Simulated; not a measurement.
C2H3ClSi, SMILES `[SiH3]C#CCl` at its PBE0-D4/def2-TZVP geometry, where that method's forces vanish. Total charge 0; spin multiplicity 1.

```xyz
7

Si    0.7456   -0.4830    0.7230
C    -0.4378    0.2851   -0.4236
C    -1.2248    0.7943   -1.1873
Cl   -2.2813    1.4771   -2.2126
H     2.0520    0.2126    0.6217
H     0.2303   -0.3725    2.1098
H     0.9159   -1.9136    0.3690
```

Q: What forces (eV/Å) does ωB97M-V/def2-TZVPP give on these atoms? (An estimate is asked.)

A: Computed: 
```
Si1  0.214 -0.138  0.208
C2  -0.347  0.224 -0.338
C3   0.574 -0.372  0.558
Cl4 -0.312  0.203 -0.303
H5  -0.166 -0.085  0.010
H6   0.062 -0.012 -0.176
H7  -0.024  0.181  0.042
```

Wall-clock times of runs on this molecule (7 atoms): PBE0-D4/def2-TZVPP single point, 6 s; PBE0-D4/def2-TZVP vibrational analysis, 77 s. They ran on 4 threads (processor not recorded). The program was a development build.
